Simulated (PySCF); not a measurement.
Benzylamine, C₇H₉N.
Bonds: N1–C2, C2–C3, C3–C4 (aromatic), C4–C5 (aromatic), C5–C6 (aromatic), C6–C7 (aromatic), C7–C8 (aromatic), C3–C8 (aromatic). Hydrogens: H9, H10 on N1; H11, H12 on C2; H13 on C4; H14 on C5; H15 on C6; H16 on C7; H17 on C8.

Method: PBE0-D3(BJ)/def2-SVP geometry optimisation, gas phase in PySCF 2.14.0.

(1) What internal coordinates does the optimisation give?

Results:

(1) 
```
          bond  length (pm)
         N1–C2        145.4
         C2–C3        151.2
  C3–C4, C3–C8        140.0
  C4–C5, C7–C8        139.3
  C5–C6, C6–C7        139.4
 N1–H9, N1–H10        101.9
C2–H11, C2–H12        110.2
C4–H13, C8–H17        109.5
C5–H14, C7–H16        109.3
        C6–H15        109.3
```

Bonds in one row agree within 1 pm and their mean is given. A selection of angles:
```
     angle  degrees
  C2–N1–H9    109.5
 H9–N1–H10    105.3
  N1–C2–C3    115.1
 N1–C2–H11    108.3
 C3–C2–H11    109.4
H11–C2–H12    106.1
  C2–C3–C4    120.9
  C4–C3–C8    118.3
  C3–C4–C5    121.0
 C3–C4–H13    119.3
 C5–C4–H13    119.7
  C4–C5–C6    120.1
 C4–C5–H14    119.9
 C6–C5–H14    120.0
  C5–C6–C7    119.6
 C5–C6–H15    120.2
 H10–N1–C2    109.5
```

Dihedral angles: N1–C2–C3–C4 -88° (synclinal).

Of the pairs four or more bonds apart, H12···H17 is among the closest relative to their van der Waals radii: 2.47 Å, 103 % of the sum of Bondi's values. The 6-membered ring C3–C4–C5–C6–C7–C8 has internal angles of 118.3° to 121.0°; it is planar, 0.00 Å rms from its mean plane, widest ring torsion 0°. The 7 C–C bonds span 1.393 Å (C7–C8, aromatic) to 1.512 Å (C2–C3, drawn single), a spread of 0.119 Å. N1 (primary amine nitrogen) is pyramidal (angles 109.5°, 109.5° and 105.3°, sum 324.3°, 0.40 Å off the plane of its three neighbours).

Point group: Cs (tolerance 0.08 Å). Not checked by PBE0-D3(BJ)/def2-SVP frequencies. The numbers are those of one conformer (H–N1–C2–C3 58° and -57°, N1–C2–C3–C4 -88°).

The PBE0-D3(BJ)/def2-SVP geometry optimisation behind this (17 atoms in its input) took 36 s of wall time on one thread (processor not recorded).
